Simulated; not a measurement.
An input meant for [closo-2-CB4 (H on C)]- (CH5B4⁻) (charge -1, singlet).

```yaml
crystal:
  periodic: [false, false, false]
  atoms:
    - {symbol: C, position_ang: [0.102587, 0.550406, 0.667134]}
    - {symbol: B, position_ang: [0.649572, -0.848073, -0.155436]}
    - {symbol: B, position_ang: [0.772115, 0.713987, -0.729538]}
    - {symbol: B, position_ang: [-0.776383, -0.736061, 0.703116]}
    - {symbol: B, position_ang: [-0.786072, 0.116674, -0.730646]}
    - {symbol: H, position_ang: [0.230498, 1.241392, 1.506856]}
    - {symbol: H, position_ang: [1.479583, -1.719211, -0.142109]}
    - {symbol: H, position_ang: [1.511638, 1.518593, -1.225742]}
    - {symbol: H, position_ang: [-1.464958, -1.267767, 1.529988]}
    - {symbol: H, position_ang: [-1.718571, 0.430061, -1.423612]}
basis:
  gaussian: {orbitals: cc-pVDZ}
total_charge: -1
magnetization: {spin_polarized: true, initial_magnetization: 10}
hamiltonian: {xc: {name: SPW92}}
```

```sh
$ dft run in.yaml --threads 4 --pin off --events-out ev --progress --plain --max-ram 3916MiB
```

Output, abridged:

```
Functional definition: SPW92
1086 factors; their error is unknown
mean field evaluation 1: about -3746.9955 eV, gradient 1.7e1 eV
mean field evaluation 2: about -3739.3809 eV, gradient 3.7e1 eV
mean field evaluation 4: about -3748.7993 eV, gradient 6.0e0 eV
mean field evaluation 8: about -3749.0560 eV, gradient 3.0e-1 eV
mean field evaluation 16: about -3749.0102 eV, gradient 1.9e-3 eV
mean field evaluation 32: about -3747.7290 eV, gradient 7.7e0 eV
mean field evaluation 64: about -3748.9249 eV, gradient 3.1e0 eV
mean field evaluation 96: about -3748.3171 eV, gradient 1.6e0 eV
mean field -3749.01016578 eV, -137.7735824219 hartree, gradient 3.0e-5 eV, S^2 30.002311; 8 other end points of the search recorded, 0 dependent functions left out
reference -3749.01019734 eV, -137.7735835819 hartree; 21, 11 occupied and 74, 84 virtual orbitals, 1086 factors
Total energy: -3749.01019734 eV, -137.7735835819 hartree
```

In this input the spin is set far too high (10 unpaired electrons typed, 0 in the singlet as meant). Self-consistency was reached. The result belongs to that input, not to the species as meant.

The highest occupied level of an anion often lies above zero with these methods, and sets without diffuse functions describe the outer electron poorly.

Cost: the calculation behind this (10 atoms in its input) took 2.4 s on 4 threads of Intel Xeon Platinum 8488C. The host was shared with other jobs. The program was a development build.
